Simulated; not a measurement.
C2H3N2, SMILES `C[N+]C#N` (excited singlet) (charge 1, multiplicity 1). This singlet is an excited state, 0.87 eV above the relaxed triplet at the level B3LYP/cc-pVTZ // B3LYP-D3(BJ)/def2-TZVP.

Cartesian coordinates (Å):
```xyz
7

C     -0.8309     0.0960    -0.0032
N      0.4497     0.3193     0.4500
C      1.5109    -0.1954    -0.0213
N      2.5678    -0.6089    -0.3670
H     -1.4335    -0.1454     0.9104
H     -0.9788    -0.5783    -0.8418
H     -1.2853     1.1127    -0.1271
```
Charge +1, spin multiplicity 1.

Frozen-core energies in 6-31g from the program at a geometry from B3LYP-D3(BJ)/def2-TZVP; the HF reference has <S^2> = 0.00 (restricted, and unstable towards unrestricted orbitals) and the T1 diagnostic is 0.030.

| level | energy (Ha) | difference from CCSDT(Q) (mHa) |
|---|---|---|
| HF | -185.83500 | 431.68 |
| MP2 | -186.21791 | 48.77 |
| CCSD | -186.24386 | 22.82 |
| CCSD(T) | -186.26296 | 3.72 |
| CCSDT | -186.26407 | 2.61 |
| CCSDT(Q) | -186.26668 | 0.00 |
